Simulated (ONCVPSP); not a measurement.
**Logarithmic derivatives: Zn, ONCV**

ONCVPSP 4.0.1 input, shortened (lines: element, Z, core and valence counts, functional; n l f; lmax; l rc ep ncon nbas qcut; lloc lpopt rc5 dvloc0; l nproj debl; icmod fcfact rcfact), PBEsol, scalar-relativistic:

```
  Zn 30.00    4    3  -116133      upf
    1    0    2.00
    2    0    2.00
    2    1    6.00
    3    0    2.00
    3    1    6.00
    3    2   10.00
    4    0    2.00
    2
    0    1.90    0.00    5    8    4.30
    1    0.40    0.00    3    6   18.40
    2    1.40    0.00    4    8   13.50
    4    5    0.30   -1.00
    0    2    1.80
    1    2    3.80
    2    1    2.80
    1    0.75    0.00
```

The phase is arctan(r·R′/R) of the radial function R(r), unwrapped; energies in Ha, scanned from -5 to 5 Ha. A pole is an energy at which the radial function vanishes at the test radius. The pseudo phase is shifted by a multiple of π to meet the all-electron one at the reference energy, and phase errors are pseudo minus all-electron; the curves can meet again beyond the range given. Levels narrower than the energy grid can be missing from the lists of poles. n/a: not evaluated, since a narrow level or a reset projector energy made the automatic matching unsafe.

| channel | radius (bohr) | reference energy (Ha) | poles, all-electron | poles, pseudo | unbroken range about the reference energy with phases within 0.05 rad | phase error 1 Ha above the reference energy (rad) |
| --- | --- | --- | --- | --- | --- | --- |
| s | 1.93 | -0.22 | 1.97 | 1.97 | n/a | n/a |
| p | 0.41 | -3.06 | none | none | the whole range | -0.001 |
| d | 1.42 | -0.37 | 0.14 | 0.15, 4.40 | below 1.4 | +0.013 |

Note: ghosts flagged at negative energy: s at -1131.7 eV, p at -842.5 eV, s at -1.86 eV; GHOST(+) flagged for d at 123.4 eV. A true bound ghost makes a file unfit for plane-wave use.

Phases in the s channel:

```
E (Ha)  all-electron  pseudo
 -4.96         1.330  -1.785
 -4.48        -1.779  -1.801
 -4.00        -1.812  -1.821
 -3.52        -1.840  -1.846
 -3.04        -1.875  -1.880
 -2.56        -1.923  -1.927
 -2.08        -1.995  -1.999
 -1.60        -2.119  -2.123
 -1.12        -2.373  -2.377
 -0.64        -2.991  -2.994
 -0.16        -3.874  -3.874
  0.32        -4.315  -4.314
  0.80        -4.507  -4.507
  1.28        -4.614  -4.614
  1.76        -4.686  -4.686
  2.24        -4.744  -4.744
  2.72        -4.799  -4.798
  3.20        -4.860  -4.859
  3.68        -4.944  -4.942
  4.16        -5.086  -5.083
  4.64        -5.423  -5.426
```

Cost: the ONCVPSP run behind this took 5.3 s (wall time) on one thread (processor not recorded).
